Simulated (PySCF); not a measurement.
Nuclear repulsion and electron count by hand

System: ClGa, charge +1, doublet, geometry from GFN2-xTB (such geometries of metal compounds can be far from the true shape) (a state made from the parent by changing its charge; the spin is typed, not shown lowest). Level: HF/6-31G* (PySCF). Sums are taken with unrounded values, so a last digit can differ.

Coordinates (Å):

```
atom        x        y         z
----  -------  -------  --------
Ga1   0.00000  0.00000  -0.77080
Cl2   0.00000  0.00000   1.40557
```

Task: Work out the nuclear repulsion energy and the numbers of alpha and beta electrons.

Result: In atomic units each pair adds Z_i Z_j / r_ij, with r in bohr (1 bohr = 0.529177 Å).
| pair | r (Å) | r (bohr) | Z_i Z_j | term (Eh) |
|---|---|---|---|---|
| Ga1-Cl2 | 2.1764 | 4.1127 | 527 | 128.1381 |
The sum is 128.1381 Eh; PySCF gives 128.1381 Eh. The atomic numbers add up to 48, so at charge +1 there are 47 electrons; multiplicity 2 means 1 unpaired, so 24 alpha and 23 beta.
